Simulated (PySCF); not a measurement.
# Electron correlation in Mn(2+) (manganese, charge +2)

[Ar] 3d4 4p1, one real determinant (an excited configuration). All numbers are calculated (PySCF 2.14, the spin-free X2C one-electron Hamiltonian (Gaussian nucleus), in x2c-TZVPPall with one added diffuse shell each of s, p, d, f type (7s6p5d3f1g, 80 functions)). Frozen: [Ne]; 13 electrons correlated.

```tsv
level	correlation energy (mhartree)
CCSD	-361.89
(T)	-6.43
CCSD(T)	-368.32
```

Diagnostics: T1 = 0.0070, D1 = 0.0272, largest double amplitude 0.033.

The real determinant used has ⟨L²⟩ near 8 against 12 for a pure F term, so it mixes terms.

Cost of the coupled-cluster step: about 70 core-seconds, for 13 correlated electrons.

Iterations:

```
CC2 = 0
CCSD nocc = (np.int64(9), np.int64(4)), nmo = (75, 75)
frozen orbitals [[0, 1, 2, 3, 4], [0, 1, 2, 3, 4]]
max_cycle = 100
direct = 0
conv_tol = 1e-08
conv_tol_normt = 1e-06
diis_space = 8
diis_start_cycle = 0
Init t2, MP2 energy = -0.346225790726387
Init E_corr(UCCSD) = -0.346225790732397
cycle = 1  E_corr(UCCSD) = -0.357075942945833  dE = -0.0108501522  norm(t1,t2) = 0.0326193
cycle = 2  E_corr(UCCSD) = -0.360929200193685  dE = -0.00385325725  norm(t1,t2) = 0.0095478
cycle = 3  E_corr(UCCSD) = -0.36180836445776  dE = -0.000879164264  norm(t1,t2) = 0.00424136
cycle = 4  E_corr(UCCSD) = -0.361928789637388  dE = -0.00012042518  norm(t1,t2) = 0.00148025
cycle = 5  E_corr(UCCSD) = -0.361838049205347  dE = 9.0740432e-05  norm(t1,t2) = 0.00107439
cycle = 6  E_corr(UCCSD) = -0.361885350331214  dE = -4.73011259e-05  norm(t1,t2) = 0.000802106
cycle = 7  E_corr(UCCSD) = -0.361899445170053  dE = -1.40948388e-05  norm(t1,t2) = 0.000437326
cycle = 8  E_corr(UCCSD) = -0.361899784256272  dE = -3.39086219e-07  norm(t1,t2) = 0.000757606
cycle = 9  E_corr(UCCSD) = -0.361899672078789  dE = 1.12177483e-07  norm(t1,t2) = 0.000696678
cycle = 10  E_corr(UCCSD) = -0.361890530851035  dE = 9.14122775e-06  norm(t1,t2) = 0.000551894
cycle = 11  E_corr(UCCSD) = -0.36188762851121  dE = 2.90233983e-06  norm(t1,t2) = 4.14025e-05
cycle = 12  E_corr(UCCSD) = -0.361887684463395  dE = -5.59521851e-08  norm(t1,t2) = 1.54068e-05
cycle = 13  E_corr(UCCSD) = -0.361887623374556  dE = 6.10888391e-08  norm(t1,t2) = 6.60363e-06
cycle = 14  E_corr(UCCSD) = -0.361887507896131  dE = 1.15478425e-07  norm(t1,t2) = 1.91574e-06
cycle = 15  E_corr(UCCSD) = -0.361887523489112  dE = -1.55929809e-08  norm(t1,t2) = 6.88156e-07
cycle = 16  E_corr(UCCSD) = -0.36188753663563  dE = -1.31465176e-08  norm(t1,t2) = 2.88424e-07
cycle = 17  E_corr(UCCSD) = -0.361887536693993  dE = -5.83630921e-11  norm(t1,t2) = 3.01179e-07
UCCSD converged
E(UCCSD) = -1156.49162478227  E_corr = -0.3618875366939928
UCCSD(T) correction = -0.00643245917445415
```

The reference is one real determinant that mixes LS terms of this configuration.

This basis was not built for core-valence correlation, so the inner-shell part is incomplete.
